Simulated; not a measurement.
Reaction (ligand exchange at the Si–C bond): `C[SiH2]CCl` + NH₃ → `N[SiH2]CCl` + CH₄

Gas-phase electronic energies from the program, PBE0-D4/def2-TZVP geometries. CCSD(T)/CBS is the MP2 limit (def2-TZVPP, def2-QZVPP) plus CCSD(T) − MP2 in def2-TZVPP, frozen cores. This one scheme is used for every species. Functionals use def2-TZVPP. B3LYP here is the variant with VWN-RPA as its local correlation; programs differ in this. One conformer a species, not always the lowest.

`C[SiH2]CCl`:

Z-matrix (Å, degrees):
```
C
Si 1 1.864
H 1 1.093 2 111.0
H 1 1.092 2 110.7 3 120.0
H 1 1.092 2 110.4 3 -120.0
C 2 1.887 1 110.9 3 61.2
H 2 1.492 1 110.9 3 -57.5
H 2 1.486 1 111.2 3 -178.5
Cl 6 1.788 2 110.0 1 59.2
H 6 1.090 2 111.9 1 178.3
H 6 1.091 2 112.0 1 -60.0
```

NH₃:

Z-matrix (Å, degrees):
```
N
H 1 1.013
H 1 1.013 2 107.1
H 1 1.013 2 107.1 3 -114.5
```

`N[SiH2]CCl`:

Z-matrix (Å, degrees):
```
Si
C 1 1.888
N 1 1.711 2 115.1
H 1 1.488 2 107.2 3 -119.6
H 1 1.484 2 106.4 3 121.2
Cl 2 1.790 1 108.7 3 -57.7
H 2 1.092 1 112.3 3 -176.3
H 2 1.091 1 112.6 3 60.9
H 3 1.007 1 120.0 2 64.3
H 3 1.007 1 120.4 2 -81.1
```

CH₄:

```xyz
5

C     0.000    0.000    0.000
H     0.120   -0.181   -1.068
H    -0.903    0.586    0.170
H     0.864    0.547    0.375
H    -0.082   -0.952    0.523
```

(1) Is it downhill or uphill in electronic energy at CCSD(T)/CBS, and by how much? (An estimate is asked.)

(2) What do these levels give: LDA (SPW92), B97M-V, PBE0-D4, B2PLYP, r2SCAN, PBE0, B3LYP, RPA@PBE/def2-TZVPP, CCSD(T)/def2-TZVPP, MP2/def2-QZVPP, HF/CBS(def2), CCSD/CBS(def2)? (Best estimate.)

Largest T1 diagnostic among the species: 0.010.

Results:

(1) The program gave: Downhill: ΔE = -54.2 kJ/mol.

(2) Computed: LDA (SPW92) -51.8, B97M-V -55.1, PBE0-D4 -51.0, B2PLYP -58.2, r2SCAN -55.4, PBE0 -51.6, B3LYP -58.3, RPA@PBE/def2-TZVPP -52.2, CCSD(T)/def2-TZVPP -53.7, MP2/def2-QZVPP -56.2, HF/CBS(def2) -65.8, CCSD/CBS(def2) -55.4 kJ/mol.

Leaving LDA and LC-ωPBE aside and taking each functional with its dispersion term where it has one, the values, not all of them listed here, spread over 11.9 kJ/mol, from BHLYP-D4 to revPBE-D4. In def2-TZVPP, CCSD(T) changes the Hartree–Fock value by +11.6 kJ/mol (the triples alone add +1.2 kJ/mol) and MP2 changes it by +9.5 kJ/mol.

Wall times of runs on species here (4 to 11 atoms): revPBE-D4/def2-TZVPP single point (4 runs), 0.25 to 1.6 s each on 2 to 4 threads; PBE-D4/def2-TZVPP single point (4 runs), 0.3 to 2 s each on 2 to 4 threads; LC-wPBE/def2-TZVPP single point (3 runs), 0.75 to 2.1 s each on 2 to 4 threads; CCSD(T)/def2-QZVPP single point (2 runs), 4.8 to 10 s each on 2 threads; MP2/def2-QZVPP single point (2 runs), 16 s each on 2 to 4 threads; PBE0-D4/def2-TZVP vibrational analysis (4 runs), 1.7 to 98 s each on 2 to 4 threads. They ran on various AMD EPYC, Arm Neoverse and Intel Xeon processors (where recorded). Some hosts were shared, and the program was a development build.
